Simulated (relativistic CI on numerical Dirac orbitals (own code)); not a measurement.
Line list: Electric-dipole lines, Mc LXXXI

Calculated at this level of theory: Dirac-Coulomb-Breit CI, orbitals from a KLI potential per configuration, model QED (radiative potential, 1s self-energy scaled to tabulated hydrogen-like ionisation energies up to Z = 110 and extrapolated), unscaled Slater integrals (own radial code, finite nucleus).

CI space (outside the closed core [Ar] 3d10): 4s2 4p5, 4s2 4p4 4d, 4s 4p6, 4s2 4p4 4f, 4s 4p5 4d, 4s 4p5 4f, 4s2 4p3 4d 4f, 4s 4p4 4d2, 4p6 4d, 4p6 4f, 4s2 4p4 5s, 4s 4p4 4f2, 4s2 4p3 4f 5s, 4s2 4p4 5p, 4p5 4d 4f, 4s 4p4 4d 5s, 4p6 5s, 4s2 4p4 5d, 4s 4p5 5s, 4s2 4p4 5f, 4s2 4p4 5g, 4s 4p5 5p, 4s2 4p4 6s, 4p5 4f 5s, 4s 4p5 5d, 4s2 4p4 6p, 4s 4p4 5s2, 4s2 4p3 4d2, 4s2 4p2 4d3, 4s2 4p2 4d2 4f, 4s 4p3 4d3, 4s 4p3 4d2 4f, 4s2 4p2 4d2 5s, 4p5 4d2, 4p4 4d3, 4p4 4d2 4f, 4p4 4d2 5s, 4s2 4p3 5s2, 4s2 4p2 4d 5s2, 4s2 4p2 4f 5s2, 4s 4p3 4d 5s2, 4s 4p3 4f 5s2, 4p5 4d 5s, 4p4 4d 4f 5s, 4p4 4d 5s2. Double excitations out of closed p, d and f shells are left out; levels of such configurations are missing from the list, as are those of other unlisted configurations, and high levels can miss mixing partners. These lack a partner that the ground configuration has and come out too high: 4s2 4p4 5p, 4s2 4p4 5d, 4s 4p5 5s, 4s2 4p4 5f, 4s2 4p4 5g.

| λ vac (nm) | Lower | Upper | A (s⁻¹) | log gf | S velocity/length |
| --- | --- | --- | --- | --- | --- |
| 0.60190 | 4s2 4p5 2P°_3/2 [1] | 4s2 4p4 5s 2P_3/2 [349] | 9.84e+13 | 0.33 | 0.98 |
| 0.84576 | 4s2 4p3 4d2 2G°_7/2 [16] | 4s2 4p2 4d3 2F_5/2 [357] | 8.76e+13 | 0.75 | 0.97 |
| 0.85092 | 4s2 4p4 4d 2D_3/2 [6] | 4s2 4p3 4d2 2D°_3/2 [235] | 1.03e+14 | 0.65 | 1.01 |
| 0.85097 | 4s2 4p4 4d 2F_7/2 [5] | 4s2 4p3 4d2 2D°_5/2 [224] | 5.21e+13 | 0.53 | 1.01 |
| 0.85216 | 4s2 4p4 4d 4F_9/2 [8] | 4s2 4p3 4d2 4D°_7/2 [295] | 8.16e+13 | 0.85 | 1.00 |
| 0.85264 | 4s2 4p4 4d 2F_7/2 [5] | 4s2 4p3 4d2 2F°_7/2 [221] | 8.36e+13 | 0.86 | 1.02 |
| 0.85402 | 4s2 4p4 4d 2F_7/2 [7] | 4s2 4p3 4d2 4P°_5/2 [291] | 7.97e+13 | 0.72 | 1.01 |
| 0.85406 | 4s2 4p4 4d 4D_5/2 [3] | 4s2 4p3 4d2 2D°_5/2 [215] | 3.72e+13 | 0.39 | 1.01 |
| 0.85544 | 4s2 4p4 4d 4F_9/2 [8] | 4s2 4p3 4d2 2G°_9/2 [289] | 3.41e+13 | 0.57 | 1.02 |
| 0.85661 | 4s2 4p5 2P°_3/2 [1] | 4s2 4p4 4d 2P_1/2 [139] | 9.70e+13 | 0.33 | 1.00 |
| 0.85674 | 4s2 4p4 4d 2D_5/2 [10] | 4s2 4p3 4d2 2F°_7/2 [313] | 6.23e+13 | 0.74 | 1.03 |
| 0.85719 | 4s2 4p4 4d 2D_5/2 [10] | 4s2 4p3 4d2 2F°_5/2 [309] | 7.81e+13 | 0.71 | 1.01 |
| 0.85786 | 4s2 4p4 4d 4F_9/2 [8] | 4s2 4p3 4d2 4G°_11/2 [287] | 5.70e+13 | 0.88 | 1.03 |
| 0.85789 | 4s2 4p5 2P°_3/2 [1] | 4s2 4p4 4d 2P_3/2 [136] | 5.86e+13 | 0.41 | 1.00 |
| 0.85828 | 4s2 4p4 4d 2F_7/2 [7] | 4s2 4p3 4d2 4F°_7/2 [284] | 4.32e+13 | 0.58 | 1.02 |
| 0.85843 | 4s2 4p4 4d 2F_7/2 [7] | 4s2 4p3 4d2 2G°_9/2 [283] | 4.06e+13 | 0.65 | 1.02 |
| 0.85937 | 4s2 4p5 2P°_3/2 [1] | 4s2 4p4 4d 2D_5/2 [135] | 5.89e+13 | 0.59 | 1.01 |
| 2.1719 | 4s2 4p4 4d 2F_7/2 [5] | 4s2 4p4 4f 2G°_9/2 [37] | 7.44e+12 | 0.72 | 1.02 |
| 2.2037 | 4s2 4p4 4d 4D_5/2 [3] | 4s2 4p4 4f 4F°_7/2 [36] | 4.98e+12 | 0.46 | 1.02 |
| 2.2944 | 4s2 4p5 2P°_3/2 [1] | 4s2 4p4 4d 2D_5/2 [12] | 5.75e+12 | 0.44 | 1.02 |

Terms are leading LS components. Brackets give the number of a level in order of energy, since labels repeat. The list gives strong lines, with weight on those to low levels, among the lowest 400 of 9425 levels, so that lines to higher ones, which can be the strongest, are missing. Levels whose partners in the same complex of configurations lie outside the list can be far off, and so can their lines. Rates are taken at the computed energies, electric ones in the length gauge. A velocity-to-length ratio far from 1 marks an uncertain rate.

At this charge energies of transitions that change n are usually good to better than 1 %, and those within a shell (Δn = 0) to a few per cent.

Problem. From the table, what is the radiative lifetime of 4s2 4p4 5s 2P_3/2?

Solution. The listed rates from this level add up to about 9.84e+13 s⁻¹, 100 % of its decay; with all channels τ = 1.01e-14 s.

LS names give the leading component of a level, which can be under half, so a name can repeat, a term be missing and a line seem to break the LS rules.

Time and hardware: the run behind this took 17 s of wall time on one thread of Arm Neoverse V2. The host was shared with other jobs.
